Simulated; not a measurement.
The nuclear charge of neutral francium is varied continuously with 87 electrons held in [Rn] 7s1. Calculated with a radial shooting solver on a logarithmic mesh with Libxc functionals: scalar-relativistic Kohn-Sham, PBE, spin-polarised, spherical densities, finite nucleus; open shells are filled with parallel spins first (spin-orbit coupling, left out, can overturn this in heavy ions); Fermi nuclear charge, rms radius 5.6951 fm. By the Hellmann-Feynman theorem dE/dZ = E(electron-nucleus)/Z, the electronic potential at the nucleus (averaged over a nucleus of fixed radius). The scalar-relativistic energy here is not variational (the density holds large components alone), so the two differ by a part that grows with Z.

| Z | E (hartree) | E(electron-nucleus)/Z (hartree) | HOMO | e(HOMO) (eV) | <r> HOMO (bohr) |
|---|---|---|---|---|---|
| 86.8 | -24107.1294 | -697.257 | 7s | -1.453 | 5.898 |
| 86.9 | -24177.7003 | -698.558 | 7s | -1.891 | 5.656 |
| 87 | -24248.4050 | -699.860 | 7s | -2.354 | 5.450 |
| 87.1 | -24319.2435 | -701.162 | 7s | -2.838 | 5.272 |
| 87.2 | -24390.2160 | -702.466 | 7s | -3.342 | 5.114 |
| 87.3 | -24461.3226 | -703.770 | 7s | -3.865 | 4.974 |
| 87.4 | -24532.5634 | -705.076 | 7s | -4.406 | 4.848 |
| 87.5 | -24603.9384 | -706.382 | 7s | -4.963 | 4.733 |
| 87.6 | -24675.4479 | -707.690 | 7s | -5.537 | 4.628 |
| 87.7 | -24747.0919 | -708.999 | 7s | -6.125 | 4.531 |
| 87.8 | -24818.8707 | -710.308 | 7s | -6.729 | 4.441 |
| 87.9 | -24890.7842 | -711.620 | 7s | -7.346 | 4.357 |
| 88 | -24962.8326 | -712.932 | 7s | -7.978 | 4.279 |

The central difference of E at Z = 87 is -707.716 hartree, to compare with the third column; the second derivative is -13.4 hartree.

Time and hardware: 13 timed runs behind this took 0.41 to 0.43 s of wall time each (median 0.42 s), on one thread (processor not recorded).
